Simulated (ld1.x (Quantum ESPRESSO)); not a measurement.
## Configuration tests for Ge (TM)

germanium (Ge), norm-conserving Troullier–Martins (Kleinman–Bylander form), made with ld1.x (Quantum ESPRESSO) 7.5 (LDA (PZ), fully relativistic). Core [Ar] 3d10, reference 4s2 4p1 (charge +1). Waves: 4s (bound): rc 1.40 bohr; 4p (bound): rc 2.10 bohr. Local part: the p channel. Core correction: a·sin(br)/r model core inside 0.65 bohr.

Open shells are filled in proportion to 2j + 1 (rel_dist='average').

Energies are relative to the spin-unpolarised reference configuration 4s2 4p1; without spin polarisation the order of configurations can differ from experiment. The p channel is local and has no spin–orbit splitting in the pseudo-atom.

```csv
valence configuration,charge,ΔE all-electron (eV),error AE − PS (meV)
4s2 4p2,0,-7.639,-6.7
4s2 4p0,+2,15.719,-20
4s1 4p0,+3,50.937,-208
4s2 4p1.5,+0.5,-4.749,-2.7
4s1 4p2,+1,8.773,-14
4s2 4p2.3,-0.3,-8.567,-8.4
4s1 4p3,0,0.401,-8.7
```

Timing: the run behind this needed 1.2 s of wall time on one thread (processor not recorded).
